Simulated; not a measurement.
Values are calculated unless marked as measured or tabulated.
Fractional charge and spin in the 7s shell of fermium: the spin-up occupation runs from 0 to 1 and the spin-down occupation from 0 to 1; the fullest corner is Fm, [Rn] 5f(up 6, down 6) 7s(up 1, down 1). Level of theory: scalar-relativistic Kohn-Sham, PBE, spin-polarised, spherical densities, finite nucleus; Fermi nuclear charge, rms radius of each element as measured or else 0.836 A^(1/3) + 0.57 fm (a radial shooting solver on a logarithmic mesh with Libxc functionals). Energy (eV) minus the two flat planes that join the four corners (they meet along the diagonal where the two added fractions sum to one electron); zero is where a piecewise linear energy would lie.

down \ up       0     0.5       1
0           0.000  -0.740   0.000
0.5        -0.740   0.180  -0.640
1           0.000  -0.640   0.000

Corners above the fullest one (they belong to Fm+ and the next ion): (up 1, down 0) 6.538 eV, (up 0, down 1) 6.538 eV, (up 0, down 0) 19.319 eV. With half an added electron in each spin the energy lies 0.180 eV from the planes, and with half an added electron in spin up alone -0.740 eV. The planes are only a guide here: the flat-plane condition holds for ground states with one frontier orbital, while other shells are open and held unpolarised.

Cost: 6 timed runs behind this took 0.47 to 5.5 s of wall time each (median 0.47 s), on one thread (processor not recorded).
